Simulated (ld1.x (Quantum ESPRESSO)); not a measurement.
**Ca: ultrasoft pseudisation with PBE, scalar-relativistic reference atom.**

```json
{
  "Element": "Ca",
  "Generator": "ld1.x (Quantum ESPRESSO) 7.5",
  "Type": "ultrasoft",
  "Functional": "PBE",
  "Relativity": "scalar-relativistic",
  "Frozen core": "[Ne] 3s2",
  "Valence charge": "8",
  "Reference configuration": "3p6 3d0 4s1 4p1",
  "Partial waves": "4s (bound): rcut 2.70, rcutus 3.75 bohr; 4s channel at 2.9 Ry: rcut 2.70, rcutus 3.75 bohr; 3p (bound): rcut 1.70, rcutus 2.20 bohr; 4p (bound): rcut 1.70, rcutus 2.20 bohr; 3d (bound, empty): rcut 1.75, rcutus 2.00 bohr; 3d channel at 2.4 Ry: rcut 1.75, rcutus 2.00 bohr",
  "Local potential": "all-electron potential smoothed inside 3.25 bohr (lloc = -1)",
  "Core correction": "none",
  "Augmentation charge": "PSQ, radius 1.85 bohr"
}
```

All-electron outer shells of the reference configuration (PBE, scalar-relativistic, ld1.x):

```csv
shell,level (eV),outermost node (bohr),outermost maximum (bohr)
2p,-336.13,–,0.25
3s,-48.45,0.45,0.99
3p,-29.35,0.42,1.04
4s,-4.42,1.42,3.33
3d,-3.03,–,1.26
4p,-1.94,1.62,4.28
```

Task: Is a potential produced?

Result: No. ld1.x (Quantum ESPRESSO) 7.5 stopped with "chargeps: negative rho": the pseudo-density turned negative during the self-consistent test, most likely because a state had been found with a wrong node count and its wave set to zero before. Before that it printed "Warning: n=1, l=0 expected 0 nodes, found 1".

The run behind this lasted 0.42 s of wall time on one thread (processor not recorded).
